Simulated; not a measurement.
Reaction (ligand exchange at the Si–C bond): `[SiH3]/C=C/Cl` + `CO[Si](O)(O)O` → `CO[Si](O)(O)O[SiH3]` + `C=CCl`

Isolated molecules relaxed with PBE0-D4/def2-TZVP; ΔE leaves out vibrations. CCSD(T)/CBS adds triple-zeta CCSD(T) − MP2 to the extrapolated MP2 energy (def2 sets, frozen cores). This one scheme is used for every species. Functionals use def2-TZVPP. B3LYP here is the variant with VWN-RPA as its local correlation; programs differ in this. One conformer a species, not always the lowest.

`[SiH3]/C=C/Cl`:

```xyz
9

Si    0.724    1.099    0.309
C     0.224   -0.599   -0.254
C    -1.044   -0.986   -0.222
Cl   -1.590   -2.542   -0.725
H    -0.492    1.831    0.748
H     1.688    1.013    1.437
H     1.379    1.844   -0.799
H     0.970   -1.300   -0.618
H    -1.858   -0.360    0.124
```

`CO[Si](O)(O)O`:

```xyz
12

C    -0.732   -0.912    1.484
O    -0.935   -0.013    0.418
Si    0.231    0.414   -0.631
O    -0.553    1.444   -1.626
O     1.532    1.080    0.096
O     0.891   -0.861   -1.409
H    -1.674   -1.012    2.027
H     0.034   -0.547    2.176
H    -0.429   -1.900    1.124
H    -0.032    1.826   -2.334
H     1.372    1.872    0.610
H     0.294   -1.393   -1.935
```

`CO[Si](O)(O)O[SiH3]`:

Z-matrix (Å, degrees):
```
C
O 1 1.411
H 1 1.094 2 111.2
H 1 1.095 2 111.2 3 -121.4
H 1 1.091 2 108.2 3 119.4
Si 2 1.626 1 124.3 3 57.4
O 6 1.627 2 106.5 1 -171.7
O 6 1.630 2 114.5 1 68.8
O 6 1.620 2 108.5 1 -48.7
H 7 0.958 6 116.7 2 32.6
H 8 0.958 6 117.1 2 77.4
Si 9 1.639 6 142.2 2 151.3
H 12 1.485 9 110.0 6 -81.7
H 12 1.484 9 107.7 6 159.3
H 12 1.485 9 110.9 6 39.5
```

`C=CCl`:

```xyz
6

C     0.307    0.664   -0.100
C    -0.145   -0.574   -0.026
Cl   -1.417   -1.059    1.027
H    -0.101    1.463    0.505
H     1.111    0.897   -0.787
H     0.245   -1.391   -0.619
```

(1) Is it downhill or uphill in electronic energy at CCSD(T)/CBS, and by how much? (Estimate.)

(2) What do these levels give: r2SCAN-D4, B3LYP-D4, ωB97X-V, ωB97M-V, PBE0, HF/def2-TZVPP, MP2/def2-TZVPP, CCSD/def2-TZVPP, HF/def2-QZVPP, MP2/def2-QZVPP, SCS-MP2/def2-QZVPP, MP2/CBS(def2)? (An estimate is asked.)

Largest T1 diagnostic among the species: 0.011.

## Answers

(1) The program gave: Downhill: ΔE = -106.1 kJ/mol.

(2) The program gave: r2SCAN-D4 -101.8, B3LYP-D4 -109.1, ωB97X-V -106.2, ωB97M-V -105.5, PBE0 -95.3, HF/def2-TZVPP -128.3, MP2/def2-TZVPP -104.7, CCSD/def2-TZVPP -110.0, HF/def2-QZVPP -130.3, MP2/def2-QZVPP -105.3, SCS-MP2/def2-QZVPP -110.2, MP2/CBS(def2) -104.6 kJ/mol.

From PBE to PBE0 (25 % exact exchange), in def2-TZVPP and without D4, ΔE moves by −7.1 kJ/mol. In def2-TZVPP, CCSD(T) changes the Hartree–Fock value by +22.1 kJ/mol (the triples alone add +3.8 kJ/mol) and MP2 changes it by +23.6 kJ/mol.

Wall times of runs on species here (6 to 15 atoms): PBE0-D4/def2-TZVPP single point (4 runs), 0.6 to 3.8 s each on 2 to 4 threads, plus one NVIDIA H100 GPU for one of the runs; B3LYP-D4/def2-TZVPP single point (4 runs), 0.85 to 6 s each on 2 to 4 threads, plus one NVIDIA H100 GPU for one of the runs; wB97M-V/def2-TZVPP single point (4 runs), 1.7 to 15 s each on 2 to 4 threads, plus one NVIDIA H100 GPU for one of the runs; MP2/def2-QZVPP single point (3 runs), 4.8 to 27 s each on 2 to 4 threads, plus one NVIDIA H100 GPU for one of the runs; CCSD(T)/def2-QZVPP single point, 41 s on 4 threads; PBE0-D4/def2-TZVP vibrational analysis (3 runs), 15 s to 3.2 min each on 2 to 4 threads. They ran on various AMD EPYC, Arm Neoverse and Intel Xeon processors. The hosts and some GPUs were shared, and the program was a development build.
